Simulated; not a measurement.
All-electron atom: Hs XVII in [Rn] 5f5.5 6f0.5 (fractional occupations, a model configuration). Method: scalar-relativistic Kohn-Sham, PBE, spin-polarised, spherical densities, finite nucleus; open shells are filled with parallel spins first (spin-orbit coupling, left out, can overturn this in heavy ions); Fermi nuclear charge, rms radius 5.97 fm (estimated from 0.836 A^(1/3) + 0.57 fm); computed with a radial shooting solver on a logarithmic mesh with Libxc functionals.

Unscreened Slater integrals over Kohn-Sham orbitals (eV). They are taken over the spin-up orbitals.

integral,value
"F0(6f,6f)",16.655
"F2(6f,6f)",8.9208
"F4(6f,6f)",6.1887
"F6(6f,6f)",4.7211
"F0(6f,6p)",18.840
"F2(6f,6p)",8.8078
"G2(6f,6p)",6.0296
"G4(6f,6p)",4.3039
"F0(6f,5f)",20.604
"F2(6f,5f)",6.4577
"F4(6f,5f)",3.2676
"F6(6f,5f)",2.1019
"G0(6f,5f)",1.5370
"G2(6f,5f)",1.9932
"G4(6f,5f)",1.7157
"G6(6f,5f)",1.4261
"F0(6f,6s)",19.492
"G3(6f,6s)",2.8103
"F0(6p,6p)",23.105
"F2(6p,6p)",12.713
"F0(6p,5f)",26.623
"F2(6p,5f)",11.281
"G2(6p,5f)",4.8194
"G4(6p,5f)",4.0814
"F0(6p,6s)",24.591
"G1(6p,6s)",15.124
"F0(5f,5f)",35.210
"F2(5f,5f)",18.270
"F4(5f,5f)",12.355
"F6(5f,5f)",9.2592
"F0(5f,6s)",29.553
"G3(5f,6s)",7.2066
"F0(6s,6s)",26.636

Derived for the open shells (J is the average intra-shell exchange parameter used in DFT+U). 5f: F4/F2 = 0.676, F6/F2 = 0.507, J = (286 F2 + 195 F4 + 250 F6)/6435 = 1.546 eV. 6f: F4/F2 = 0.694, F6/F2 = 0.529, J = (286 F2 + 195 F4 + 250 F6)/6435 = 0.7674 eV.

Cost: the run behind this took 0.43 s (wall time) on one thread (processor not recorded).
